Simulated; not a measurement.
One change: `[CH3][Ga]([Cl])[SeH]` becomes `[CH3][Ga]([SiH3])[Cl]`.

PBE0-D4/def2-TZVP geometries, multiplicity 1. Each molecule was computed in one conformer, which needn't be the lowest.

Scalar relativity is left out up to krypton. Spin–orbit coupling is left out; it splits and shifts lone-pair levels of the heavy atoms by tenths of an eV.

| property | `[CH3][Ga]([Cl])[SeH]` |
| --- | --- |
| LUMO energy (PBE/def2-TZVPP) / eV | -1.78 |
| LUMO energy (ωB97M-V/def2-TZVPP) / eV | 0.69 |
| HOMO energy (B3LYP/def2-TZVPP) / eV | -7.19 |
| size of the dipole moment (B3LYP/def2-TZVPP) / D | 1.84 |
| HOMO energy (PBE0/def2-TZVPP) / eV | -7.44 |
| HOMO energy (PBE/def2-TZVPP) / eV | -6.31 |

Task: What does the change do to each property? (An estimate is asked.)

Result: The calculation gave: 
```json
{"property": "LUMO energy (PBE/def2-TZVPP) / eV", "`[CH3][Ga]([SiH3])[Cl]`": "-2.48", "shift": "-0.70"}
{"property": "LUMO energy (ωB97M-V/def2-TZVPP) / eV", "`[CH3][Ga]([SiH3])[Cl]`": "0.01", "shift": "-0.68"}
{"property": "HOMO energy (B3LYP/def2-TZVPP) / eV", "`[CH3][Ga]([SiH3])[Cl]`": "-7.35", "shift": "-0.16"}
{"property": "size of the dipole moment (B3LYP/def2-TZVPP) / D", "`[CH3][Ga]([SiH3])[Cl]`": "2.40", "shift": "0.56"}
{"property": "HOMO energy (PBE0/def2-TZVPP) / eV", "`[CH3][Ga]([SiH3])[Cl]`": "-7.57", "shift": "-0.13"}
{"property": "HOMO energy (PBE/def2-TZVPP) / eV", "`[CH3][Ga]([SiH3])[Cl]`": "-6.43", "shift": "-0.12"}
```

With PBE0 the HOMO falls by 0.13 eV and the LUMO falls by 0.70 eV, so the gap narrows by about 0.57 eV. PBE moves the HOMO by -0.12 eV and ωB97M-V by -0.03 eV. Dipoles are sizes alone; their direction can turn.

Positive LUMOs are unbound, so they and the gaps depend on the basis.

B3LYP here is the variant with VWN-RPA as its local correlation; programs differ in this.

Wall-clock times of runs on species here (8 to 10 atoms): PBE0-D4/def2-TZVPP single point (2 runs), 2.6 to 2.9 s each; B97M-V/def2-TZVPP single point (2 runs), 5.5 to 6 s each; wB97M-V/def2-TZVPP single point (2 runs), 8 to 8.5 s each; PBE0-D4/def2-TZVP relaxation (2 runs), 15 to 58 s each; PBE0-D4/def2-TZVP vibrational analysis (2 runs), 1.7 min each. They ran on 4 threads of Intel Xeon Platinum 8488C or Intel Xeon Platinum 8581C. The hosts were shared, and the program was a development build.
